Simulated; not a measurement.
Ligand exchange: BH(CH3)2 + C2H5I → BH(CH3)I + C3H8

Species: BH(CH3)2, singlet; C2H5I (iodoethane) `CCI`, singlet; BH(CH3)I, singlet; C3H8 (propane) `CCC`, singlet. The partners trade CH3 for I: B–CH3 and C–I bonds give way to B–I and C–CH3.

Shapes, held fixed at every level: PBE0-D4/def2-TZVP. Programs: an electronic-structure code. The zero-point and thermal change to 298 K, harmonic and unscaled (PBE0-D4/def2-TZVP), is +5.1 kJ/mol.

**Question.** Estimate ΔH(298 K) of this reaction.

**Answer.** The highest level, CCSD(T)/def2-TZVPP, gives ΔH(298 K) = -67.5 kJ/mol; the levels span -81.9 to -62.4. The column of differences is taken from that level and isn't an error. No measured value is set beside it here. For atoms past krypton def2 sets carry core potentials with scalar relativity. Correlated rows may include outer-core shells of I, which these sets cover unevenly. Core time is wall time times threads, on shared x86 and Arm servers, and rough.

| level | kind | ΔH(298 K) (kJ/mol) | less CCSD(T)/def2-TZVPP | core time (sum over the molecules) |
| --- | --- | --- | --- | --- |
| r2SCAN-D4/def2-TZVPP | meta-GGA | -64.5 | +3.0 | 32 s |
| r2SCAN0-D4/def2-TZVPP | global hybrid | -67.1 | +0.4 | 33 s |
| wB97M-V/def2-TZVPP | range-separated hybrid | -62.4 | +5.1 | 77 s |
| B2PLYP/def2-TZVPP | double hybrid | -64.0 | +3.5 | 37 s |
| MP2/def2-TZVPP | perturbation theory | -69.8 | -2.3 | – |
| CCSD/def2-SVP | coupled cluster or CI | -81.9 | -14.4 | – |
| CCSD(T)/def2-TZVPP | coupled cluster or CI | -67.5 | 0.0 | 6.8 min |

Cost: 28 timed runs behind this (inputs of 7 to 11 atoms) took 1.9 s to 1.7 min of wall time each (median 4.7 s), on 2 to 4 threads of Arm Neoverse V2 (where recorded). Of these: CCSD(T)/def2-SVP single point (4 runs), 1.9 to 2.5 s each; PBE0-D4/def2-TZVP vibrational analysis (4 runs), 51 s to 1.7 min each. This isn't a like-for-like benchmark. Some hosts were shared, so the times are rough. The program was a development build.
